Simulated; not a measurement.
A set of 12 reactions (redistribution), with CCSD(T)/CBS values in kJ/mol:

| reaction | ΔE |
| --- | --- |
| `[SiH3]N[SiH2][SeH]` + `B[SiH2]CS` → `SC[SiH2][SeH]` + `B[SiH2]N[SiH3]` | 9.8 |
| `[SiH3][O][In]([Cl])[Cl]` + `[F][Ge][N]([SiH3])[SiH3]` → `[SiH3][N]([SiH3])[In]([Cl])[Cl]` + `[F][Ge][O][SiH3]` | -17.7 |
| `[SiH3][O][In]([Cl])[Cl]` + `C[As]1C[SiH2]1` → `[SiH3][As]1C[SiH2]1` + `C[O][In]([Cl])[Cl]` | 131.4 |
| `[NH2][GeH2][CH]=S` + `OB(S)Cl` → `[NH2][GeH2][OH]` + `S=CB(S)Cl` | 71.1 |
| `[F][Ti]([Cl])([Cl])[Cl]` + `CC1=CC(C(F)(F)F)=[O+][Ti-]([OH])([Cl])([Cl])[O]1` → `CC1=CC(C(F)(F)F)=[O+][Ti-]([F])([Cl])([Cl])[O]1` + `[OH][Ti]([Cl])([Cl])[Cl]` | -1.2 |
| `F[SiH2]O[SiH3]` + `BCN[SiH2]C` → `BCN[SiH3]` + `C[SiH2]O[SiH2]F` | -4.7 |
| `C[SiH2]B(F)F` + `[CH3][Al]([SiH3])[Cl]` → `FB(F)[SiH3]` + `C[SiH2][Al]([CH3])[Cl]` | 5.9 |
| `B1NB[SiH2]1` + `O[AsH2]` → `O[SiH]1BNB1` + `[AsH3]` | -116.8 |
| `O=C[SiH2]Cl` + `[SiH3]B[SiH2][SiH3]` → `O=C[SiH2][SiH2][SiH3]` + `[SiH3]BCl` | -16.6 |
| `[NH2][SnH2][SiH2]O` + `C[O][Zn][CH3]` → `[CH3][SnH2][SiH2]O` + `C[O][Zn][NH2]` | -1.5 |
| `F[CH]([SiH3])[ZnH]` + `BO[SiH2]F` → `F[SiH2][O][ZnH]` + `BC(F)[SiH3]` | 7.6 |
| `BB(C)C` + `NC[SeH]` → `B[SeH]` + `CB(C)CN` | -158.2 |

Program: an electronic-structure code. Geometries: PBE0-D4/def2-TZVP. ΔE: electronic, gas phase. CBS: MP2 limit from def2 TZ/QZ plus the TZ coupled-cluster correction, frozen cores. This one scheme is used for every species. Functionals use def2-TZVPP. B3LYP here is the variant with VWN-RPA as its local correlation; programs differ in this. def2 core potentials past Kr. For As, Ge, In, Se, Sn, Ti outer-core shells are correlated without core-valence functions, which leaves a few kJ/mol of doubt a bond. Scalar relativity is left out up to krypton. Each species was taken in one conformer, which may not be the lowest.

(1) Give the mean, mean absolute and largest difference (level minus CCSD(T)/CBS, kJ/mol) for: PBE-D4, r2SCAN-D4, B3LYP-D4, PBE, PBE0, B3LYP, SCS-MP2/def2-TZVPP, CCSD(T)/def2-TZVPP, HF/def2-QZVPP, MP2/def2-QZVPP, SCS-MP2/def2-QZVPP, HF/CBS(def2), MP2/CBS(def2), CCSD/CBS(def2). (Estimate.)

The largest T1 diagnostic in the set is 0.024, for `[F][Ti]([Cl])([Cl])[Cl]` (customary mark 0.02).

CCSD(T)/CBS is a level of theory with its own doubt, and the functionals carry their triple-zeta basis error, so these figures describe this set and don't rank the functionals.

Results:

(1) Computed: 
| level | mean | mean absolute | largest |
| --- | --- | --- | --- |
| PBE-D4 | -0.4 | 5.8 | -26.8 |
| r2SCAN-D4 | -0.1 | 2.5 | -9.1 |
| B3LYP-D4 | 0.8 | 3.1 | -7.4 |
| PBE | 0.1 | 5.7 | -25.3 |
| PBE0 | -0.2 | 3.8 | -16.0 |
| B3LYP | 1.7 | 3.2 | 8.9 |
| SCS-MP2/def2-TZVPP | 0.7 | 2.1 | 8.6 |
| CCSD(T)/def2-TZVPP | 0.2 | 0.9 | -3.3 |
| HF/def2-QZVPP | 1.8 | 6.1 | 18.8 |
| MP2/def2-QZVPP | -0.3 | 1.9 | 6.8 |
| SCS-MP2/def2-QZVPP | 0.7 | 2.3 | 9.0 |
| HF/CBS(def2) | 1.8 | 6.2 | 19.1 |
| MP2/CBS(def2) | -0.5 | 1.9 | 5.4 |
| CCSD/CBS(def2) | 0.2 | 1.5 | -3.7 |

Wall-clock times of runs on species here (4 to 19 atoms): PBE-D4/def2-TZVPP single point (47 runs), 0.35 to 5.5 s each on 2 to 11 threads, plus one NVIDIA H100 GPU for 3 of the runs; B3LYP-D4/def2-TZVPP single point (47 runs), 0.45 to 11 s each on 2 to 11 threads, plus one NVIDIA H100 GPU for 3 of the runs; r2SCAN-D4/def2-TZVPP single point (47 runs), 0.65 to 14 s each on 2 to 11 threads, plus one NVIDIA H100 GPU for 3 of the runs; PBE0-D4/def2-TZVP relaxation (47 runs), 1.4 s to 4 min each on 2 to 11 threads, plus one NVIDIA H100 GPU for 4 of the runs; PBE0-D4/def2-TZVP vibrational analysis (35 runs), 4.7 s to 4.7 min each on 2 to 8 threads, plus one NVIDIA H100 GPU for 2 of the runs; CCSD(T)/def2-QZVPP single point (3 runs), 5.5 s to 3.2 min each on 2 threads, plus one NVIDIA H100 GPU for one of the runs. They ran on various AMD EPYC, Arm Neoverse and Intel Xeon processors (where recorded). Some hosts and some GPUs were shared, and the program was a development build.
